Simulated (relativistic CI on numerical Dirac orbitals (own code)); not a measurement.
Sensitivity of the levels of Rn57+ to α and to the nuclear radius

Computed by Dirac-Coulomb-Breit CI, orbitals from a KLI potential per configuration, derivatives by finite differences, unscaled Slater integrals, QED left out (own radial code, finite nucleus).

CI space (outside the closed core [Ar] 3d10): 4s, 4p, 4d, 4f, 5s, 5p, 5d, 5f. Levels of other configurations are missing.

With x = (α/α₀)² − 1 an excitation energy changes as ω = ω₀ + qx; K = 2q/ω₀ is the relative enhancement. Terms are leading LS components, so labels can repeat. The field-shift factor is F = δν/δ⟨r²⟩ for the transition from the lowest level.

Lowest level 4s 2S_1/2.

| Level | ω₀ (cm⁻¹) | q (cm⁻¹) | F (GHz/fm²) |
| --- | --- | --- | --- |
| 4p 2P°_1/2 | 1061079 | 252200 | -7210 |
| 4p 2P°_3/2 | 2873003 | 2.635e+06 | -7950 |
| 4d 2D_3/2 | 4418308 | 2.732e+06 | -7920 |
| 4d 2D_5/2 | 4796826 | 3.127e+06 | -7910 |
| 4f 2F°_5/2 | 6425383 | 3.112e+06 | -7820 |
| 4f 2F°_7/2 | 6533340 | 3.217e+06 | -7810 |
| 5s 2S_1/2 | 12121542 | 1.659e+06 | -4110 |
| 5p 2P°_1/2 | 12640665 | 1.768e+06 | -7470 |
| 5p 2P°_3/2 | 13500742 | 2.886e+06 | -7830 |
| 5d 2D_3/2 | 14244367 | 2.93e+06 | -7820 |
| 5d 2D_5/2 | 14429464 | 3.123e+06 | -7810 |
| 5f 2F°_5/2 | 15157201 | 3.115e+06 | -7770 |
| 5f 2F°_7/2 | 15218216 | 3.175e+06 | -7770 |

At this charge energies of transitions that change n are usually good to better than 1 %, and those within a shell (Δn = 0) to a few per cent.

(1) Which transition from the lowest level has the largest |K|?

Results:

(1) 4p 2P°_3/2 at 2873003 cm⁻¹, K = 1.83.
